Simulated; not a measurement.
Values are calculated unless marked as measured or tabulated.
All-electron atom: Ra+ in [Hg] 6p5.75 7s1 6d0.25 (fractional occupations, a model configuration).

Code: a radial shooting solver on a logarithmic mesh with Libxc functionals. Model: scalar-relativistic Kohn-Sham, B86b exchange with PBE correlation, spin-polarised, spherical densities, finite nucleus; open shells are filled with parallel spins first (spin-orbit coupling, left out, can overturn this in heavy ions); Fermi nuclear charge, rms radius 5.7211 fm.

Energy parts (eV):
total: -679311.08
kinetic: 784496.06
electron-nucleus: -1707166.62
Hartree: 255265.85
exchange-correlation: -11906.37

Orbitals (lengths in bohr, moments of r in powers of bohr; r(max) is where P^2 peaks; r(90%) holds 90 % of the orbital's charge):
orbital  occ.  eigenvalue (eV)      <r>  r(90%)    r(max)
1s up       1        -104134.6  0.01456  0.0269  0.008785
1s down     1        -104134.6  0.01456  0.0269  0.008785
2s up       1        -19145.21  0.06121  0.0954   0.05166
2s down     1        -19145.20  0.06121  0.0954   0.05166
2p up       3        -16141.31  0.05639  0.0922   0.04364
2p down     3        -16141.30  0.05639  0.0922   0.04364
3s up       1        -4754.323   0.1579   0.232    0.1459
3s down     1        -4754.314   0.1579   0.232    0.1459
3p up       3        -3909.915   0.1611   0.241    0.1476
3p down     3        -3909.905   0.1611   0.241    0.1476
3d up       5        -3124.568   0.1463   0.226    0.1204
3d down     5        -3124.558   0.1463   0.226    0.1204
4s up       1        -1171.393   0.3439   0.492    0.3259
4s down     1        -1171.378   0.3439   0.492    0.3260
4p up       3        -894.9535   0.3687   0.533    0.3463
4p down     3        -894.9372   0.3687   0.533    0.3463
4d up       5        -598.9807   0.3842   0.569    0.3502
4d down     5        -598.9623   0.3842   0.569    0.3502
4f up       7        -279.1207   0.3877   0.605    0.3080
4f down     7        -279.1009   0.3877   0.605    0.3080
5s up       1        -248.7335   0.7318    1.03    0.6888
5s down     1        -248.6919   0.7318    1.03    0.6889
5p up       3        -166.2026   0.8255    1.18    0.7652
5p down     3        -166.1588   0.8254    1.18    0.7652
5d up       5         -75.7557   0.9954    1.46    0.8809
5d down     5         -75.6860   0.9948    1.46    0.8808
6s up       1         -41.3516    1.672    2.38     1.517
6s down     1         -41.0865    1.667    2.38     1.516
6p up       3         -22.9132    2.080    3.02     1.830
6p down  2.75         -22.5036    2.066    2.99     1.824
7s up       1          -8.2634    4.212    6.03     3.784
7s down     0          -7.2972    4.150    5.93     3.744
6d up    0.25          -6.7430    3.492    5.31     2.812
6d down     0          -5.9338    3.396    5.14     2.749

The highest occupied level is 6d up at -6.743 eV. The configuration is held as typed, so some empty levels lie below it. Spin moment in Bohr magnetons: 1.5.

Run time: the run behind this took 0.45 s on one thread (processor not recorded).
